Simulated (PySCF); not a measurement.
## Structure revision by computed shifts

A compound C8H8F2 gives the data below (simulated from a calculation) and was assigned the structure `FC(F)Cc1ccccc1`.

¹³C{¹H} NMR (computed): δ 146.5 (C), 134.7 (CH), 133.9 (CH, 2C), 130.4 (CH, 2C), 129.1 (C), 32.4 (CH3).

¹H NMR (500 MHz, computed): δ 7.84 (m, 2H), 7.74 (m, 2H), 7.70 (m, 1H), 1.74 (m, 3H).

Theory: coordinates at the GFN2-xTB level, shieldings: GIAO PBE0/pcSseg-1, in PySCF 2.14.0 with density-fitted response routines (no solvent, relativity neglected, averaged over atoms made equivalent by symmetry, fast rotation or ring inversion, one computed conformer).

Referencing at the same level of theory: ¹H, ¹³C against TMS.

(1) Compare with the shifts computed for the proposed structure, pairing carbons in order of shift.

(2) Which isomer fits?

Results:

(1) Atoms are numbered as in `[F:1][CH:2]([F:3])[CH2:4][c:5]1[cH:6][cH:7][cH:8][cH:9][cH:10]1`. Hydrogens are named by the atom that carries them.

| atom | computed for proposal | given list | difference |
| --- | --- | --- | --- |
| C5 | 139.3 | 146.5 | -7.2 |
| C6 | 135.8 | 134.7 | +1.1 |
| C10 | 135.8 | 133.9 | +1.9 |
| C7 | 134.5 | 133.9 | +0.6 |
| C9 | 134.5 | 130.4 | +4.1 |
| C8 | 133.1 | 130.4 | +2.7 |
| C2 | 124.6 | 129.1 | -4.5 |
| C4 | 47.0 | 32.4 | +14.6 |

The rms difference is 6.3 ppm and the largest +14.6 ppm at C4 (sp3 CH2 on an aromatic ring). The carbon types in order of shift don't match either: C, CH, CH, CH, CH, CH, CH, CH2 for the proposal against C, CH, CH, CH, CH, CH, C, CH3 in the data. The proposal doesn't fit.

(2) SMILES CC(F)(F)c1ccccc1.

1. Carbon types of the structure: 2 × C, 5 × CH, 1 × CH3, which accounts for all hydrogens.
2. δC 146.5: substituted aromatic carbon.
3. δC 134.7, 133.9, 130.4: aromatic CH; the aromatic region.
4. δC 129.1: fully substituted sp3 carbon bonded to 2 F, on an aromatic ring; 2 electronegative neighbours deshield it.
5. δC 32.4: methyl carbon; a saturated carbon with 1 carbon neighbour and no heteroatom attached.

Other isomers checked: FC(F)C1=CC2(C=C1)CC2 (rms 51.5 ppm); C[C@@]12C=C(F)[C@@H](C=C1F)C2 (rms 52.0 ppm).

This is the structure that produced the data.

Splittings by ¹⁹F in the carbon and heteronuclear signals aren't shown, as no couplings were computed. Shifts are as computed. Against solution values, carbons near 30 ppm lie about +3 ppm off and those near 130 ppm about +5 ppm. Of 1211 compounds with measured shifts, 218 miss one by over three times the rms of a fit or turn the order of signals round; such compounds aren't used in these exercises. Multiplicities follow the n + 1 count of equivalent neighbours, as no J values were calculated; m marks all less simple cases, F and P coupling included.

Timing: 4 timed runs behind this (PBE0/pcSseg-1 NMR shielding; inputs of 18 atoms) took 35 to 76 s of wall time each, on one thread of Arm Neoverse N1 (where recorded). Some hosts were shared with other jobs.
